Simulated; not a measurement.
The numbers below are computed, except where a source is named.
Cm84+, configuration [Ne] 3s2.

Level of theory: scalar-relativistic Kohn-Sham, PBE, spin-unpolarised, spherical densities, point nucleus (a radial shooting solver on a logarithmic mesh with Libxc functionals).

Energy parts (Ry):
part                       energy
total                 -42013.9172
kinetic                53812.7720
electron-nucleus      -98064.2157
Hartree                 2651.7250
exchange-correlation    -414.1985

Orbitals (lengths in bohr, moments of r in powers of bohr; r(90%) holds 90 % of the orbital's charge):
1s: occ. 2; eigenvalue (Ry) -10116.16; <r^2> 0.0002304; r(90%) 0.0238; <r^4> 1.541e-07
2s: occ. 2; eigenvalue (Ry) -2407.094; <r^2> 0.003349; r(90%) 0.0829; <r^4> 0.00001959
2p: occ. 6; eigenvalue (Ry) -2078.862; <r^2> 0.003041; r(90%) 0.0814; <r^4> 0.00001826
3s: occ. 2; eigenvalue (Ry) -981.0973; <r^2> 0.01903; r(90%) 0.188; <r^4> 0.0005337
3p: occ. 0; eigenvalue (Ry) -886.6033; <r^2> 0.01989; r(90%) 0.195; <r^4> 0.0006008
4s: occ. 0; eigenvalue (Ry) -524.4097; <r^2> 0.06532; r(90%) 0.340; <r^4> 0.005873

The highest occupied level is 3s at -13348.5 eV. Summed over all electrons, <r^2> = 0.06347 bohr^2, which gives a Langevin (diamagnetic) susceptibility term of -0.0503 x 10^-6 cm^3/mol. For comparison, the ionisation energy in NIST's Atomic Spectra Database is 13350 eV (theoretical). In exact Kohn-Sham theory the highest level is minus the ionisation energy, but local and semilocal functionals leave it too shallow, through self-interaction and a potential that decays too fast; potentials with the right tail come closer.

Beside tabulated values, note that scalar-relativistic runs lack spin-orbit coupling.

Run time: the run behind this needed 0.08 s of wall time on one thread (processor not recorded).
